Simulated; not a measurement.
The numbers below are computed, except where a source is named.
All-electron atom: Pu in [Hg] 5f6.5 6p5.5 7s2 (fractional occupations, a model configuration). Level of theory: Dirac Kohn-Sham, Wu-Cohen GGA, spin-unpolarised, spherical densities, finite nucleus; open shells are shared between the two j in proportion to 2j + 1; Fermi nuclear charge, rms radius 5.8948 fm (a radial shooting solver on a logarithmic mesh with Libxc functionals).

X-ray form factor f0, the Fourier transform of the density (f0(0) = 94):

sin(theta)/lambda (1/angstrom),f0 (electrons)
0.05,92.327
0.1,88.432
0.15,83.869
0.2,79.235
0.25,74.702
0.3,70.403
0.4,62.819
0.5,56.558
0.6,51.299
0.8,42.873
1,36.459
1.25,30.244
1.5,25.273
2,18.337

The calculation behind this took 0.27 s of wall time on one thread (processor not recorded).
